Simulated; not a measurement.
Values are calculated unless marked as measured or tabulated.
Species: Hs16+. Configuration: [Rn] 5f6.

Level of theory: Dirac Kohn-Sham, relativistic LDA (MacDonald-Vosko exchange, VWN5 correlation), spin-unpolarised, spherical densities, finite nucleus; open shells fill j = l - 1/2 first; Fermi nuclear charge, rms radius 5.97 fm (estimated from 0.836 A^(1/3) + 0.57 fm) (a radial shooting solver on a logarithmic mesh with Libxc functionals).

Energy parts (hartree):
total: -42626.1280
kinetic: 58196.4834
electron-nucleus: -114554.9982
Hartree: 14220.1281
exchange-correlation: -487.7413

Orbitals (lengths in bohr, moments of r in powers of bohr):
orbital  occ.  eigenvalue (hartree)   <1/r>
1s1/2       2             -6331.536   168.6
2s1/2       2             -1274.702   44.55
2p1/2       2             -1239.672   44.84
2p3/2       4             -921.3729   27.42
3s1/2       2             -347.7840   15.79
3p1/2       2             -331.0389   15.77
3p3/2       4             -254.5856   11.12
3d3/2       4             -228.5624   11.03
3d5/2       6             -214.7905   10.28
4s1/2       2             -106.3148   6.761
4p1/2       2             -98.25900   6.673
4p3/2       4             -76.70823   5.078
4d3/2       4             -64.15903   4.918
4d5/2       6             -60.51230   4.649
4f5/2       6             -43.94686   4.437
4f7/2       8             -42.88174   4.337
5s1/2       2             -35.69300   3.147
5p1/2       2             -32.14407   3.047
5p3/2       4             -25.93174   2.442
5d3/2       4             -20.68414   2.260
5d5/2       6             -19.73401   2.155
6s1/2       2             -14.63527   1.533
5f5/2       6             -13.43302   1.857
6p1/2       2             -13.22405   1.455
5f7/2       0             -13.21500   1.822
6p3/2       4             -11.44439   1.224
6d3/2       0              -9.43682   1.101
6d5/2       0              -9.17223   1.065
7s1/2       0              -7.90710  0.8723

The highest occupied level is 6p3/2 at -311.42 eV. The configuration is held as typed, so some empty levels lie below it. Summed over all electrons, <r^2> = 22.46 bohr^2, which gives a Langevin (diamagnetic) susceptibility term of -17.8 x 10^-6 cm^3/mol. The electron density at the nucleus is 2.407e+07 e/bohr^3. The density falls to 0.001 e/bohr^3 at r = 2.21 bohr.

Timing: the run behind this took 0.2 s on one thread (processor not recorded).
